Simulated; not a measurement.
Program: an electronic-structure code. Geometries: PBE0-D4/def2-TZVP. ΔE: electronic, gas phase. CCSD(T)/CBS adds triple-zeta CCSD(T) − MP2 to the extrapolated MP2 energy (def2 sets, frozen cores). Functionals use def2-TZVPP. B3LYP here is the variant with VWN-RPA as its local correlation; programs differ in this. HSE06 is defined as in plane-wave codes. For Br outer-core shells are correlated without core-valence functions, which leaves a few kJ/mol of doubt a bond. Scalar relativity is left out up to krypton. Each species was taken in one conformer, which may not be the lowest.

`C[CH](C)[AlH][NH2]` + `[SiH3]Br` → `[NH2][AlH][Br]` + `CC(C)[SiH3]`  (redistribution)

| level | ΔE (kJ/mol) | difference from CCSD(T)/CBS |
| --- | --- | --- |
| LDA (SPW92) | -87.7 | 2.5 |
| PBE-D4 | -84.5 | 5.7 |
| revPBE-D4 | -86.2 | 4.0 |
| r2SCAN-D4 | -90.9 | -0.7 |
| PBE0-D4 | -88.7 | 1.5 |
| B3LYP-D4 | -88.1 | 2.1 |
| r2SCAN0-D4 | -92.7 | -2.5 |
| HSE06-D4 | -88.5 | 1.7 |
| BHLYP-D4 | -92.5 | -2.3 |
| CAM-B3LYP-D4 | -90.2 | 0.0 |
| ωB97X-V | -89.9 | 0.3 |
| ωB97M-V | -89.0 | 1.2 |
| B2PLYP | -89.6 | 0.6 |
| PBE-QIDH | -92.5 | -2.3 |
| revPBE | -82.6 | 7.6 |
| BLYP | -82.9 | 7.3 |
| r2SCAN | -90.9 | -0.7 |
| PBE0 | -88.1 | 2.1 |
| B3LYP | -86.8 | 3.4 |
| r2SCANh | -91.6 | -1.4 |
| r2SCAN0 | -92.7 | -2.5 |
| HSE06 | -88.0 | 2.2 |
| BHLYP | -91.9 | -1.7 |
| CAM-B3LYP | -89.7 | 0.5 |
| LC-ωPBE | -90.6 | -0.4 |
| RPA@PBE/def2-TZVPP | -87.9 | 2.3 |
| HF/def2-SVP | -100.1 | -9.9 |
| MP2/def2-SVP | -98.2 | -8.0 |
| CCSD/def2-SVP | -96.8 | -6.6 |
| CCSD(T)/def2-SVP | -96.2 | -6.0 |
| HF/def2-TZVPP | -97.2 | -7.0 |
| MP2/def2-TZVPP | -92.9 | -2.7 |
| SCS-MP2/def2-TZVPP | -91.7 | -1.5 |
| CCSD/def2-TZVPP | -92.7 | -2.5 |
| CCSD(T)/def2-TZVPP | -92.0 | -1.8 |
| MP2/def2-QZVPP | -91.6 | -1.4 |
| SCS-MP2/def2-QZVPP | -90.7 | -0.5 |
| HF/CBS(def2) | -96.4 | -6.2 |
| MP2/CBS(def2) | -91.1 | -0.9 |
| CCSD/CBS(def2) | -91.0 | -0.8 |
| CCSD(T)/CBS | -90.2 | 0 |

Largest T1 diagnostic among the species: 0.010.

From BLYP to BHLYP (50 % exact exchange), in def2-TZVPP and without D4, ΔE moves by −8.9 kJ/mol. Leaving LDA and LC-ωPBE aside and taking each functional with its dispersion term where it has one, the values spread over 8.2 kJ/mol, from r2SCAN0-D4 to PBE-D4. LDA lies −4.0 kJ/mol from PBE without D4.

CCSD(T)/CBS has its own doubt, a few kJ/mol and more with outer-core shells, so smaller differences from it don't rank the levels.

Wall times of runs on species here (5 to 15 atoms): revPBE-D4/def2-TZVPP single point (4 runs), 0.7 to 6 s each on 2 to 4 threads, plus one NVIDIA H100 GPU for one of the runs; CAM-B3LYP-D4/def2-TZVPP single point (4 runs), 1.1 to 13 s each on 2 to 4 threads, plus one NVIDIA H100 GPU for one of the runs; B97M-V/def2-TZVPP single point (4 runs), 3.2 to 10 s each on 2 to 4 threads, plus one NVIDIA H100 GPU for one of the runs; PBE0-D4/def2-TZVP vibrational analysis (4 runs), 20 s to 3.3 min each on 2 to 4 threads, plus one NVIDIA H100 GPU for one of the runs. They ran on various AMD EPYC and Arm Neoverse processors (where recorded). Some hosts and some GPUs were shared, so the times are rough. The program was a development build.
